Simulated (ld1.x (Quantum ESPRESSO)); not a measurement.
PBEsol TM dataset for fermium, scalar-relativistic all-electron reference.

Fm, norm-conserving Troullier–Martins (Kleinman–Bylander form), made with ld1.x (Quantum ESPRESSO) 7.5 (PBEsol, scalar-relativistic). Core [Rn], reference 5f12 6d0 7s2 7p0. Waves: 7s (bound): rc 2.70 bohr; 7p (bound, empty): rc 4.05 bohr; 6d (bound, empty): rc 4.20 bohr; 5f (bound): rc 1.05 bohr. Local part: all-electron potential smoothed inside 0.80 bohr (lloc = -1). Core correction: none.

All-electron outer shells of the reference configuration (PBEsol, scalar-relativistic, ld1.x):

| shell | level (eV) | outermost node (bohr) | outermost maximum (bohr) |
| --- | --- | --- | --- |
| 6s | -60.16 | 0.66 | 1.14 |
| 6p | -24.96 | 0.76 | 1.39 |
| 5f | -4.99 | 0.37 | 0.82 |
| 7s | -4.08 | 1.50 | 3.18 |
| 7p | -0.79 | 2.00 | 4.99 |
| 6d | -0.51 | 0.91 | 2.42 |

Problem. Estimate the cutoffs (Ry, on a coarse ladder) from which the occupation-weighted sum of valence levels, in a spherical-Bessel basis at the reference potential, stays within 10 and 1 mRy of its value at 400 Ry.

Solution. 200 Ry and 230 Ry.

Problem. What does a ghost test show?

Solution. Ghost states, extra bound levels that the all-electron valence spectrum of the same l lacks: s at -1085.1 eV, p at -699.8 eV, s at -338.2 eV, d at -233.9 eV, p at -135.2 eV and 1 more. A true bound ghost makes a file unfit for plane-wave use. The logarithmic derivative shows an extra or strongly shifted pseudo pole above the reference energy (p near 1.56 Ry).

Problem. Which valence shell sets the plane-wave cutoff?

Solution. 5f: its level needs 200 Ry to come within 1 mRy, against 10 Ry for 7s.

Its largest configuration-test error is -2458 meV (5f10 6d0 7s0 7p0), which is poor. 2 of 7 tests not solved or not reliable. Not counted: 5f11 6d1 7s1 7p0 (solver errors, printed error -14.7 eV).

Timing: the run behind this needed 5.6 s on one thread (processor not recorded).
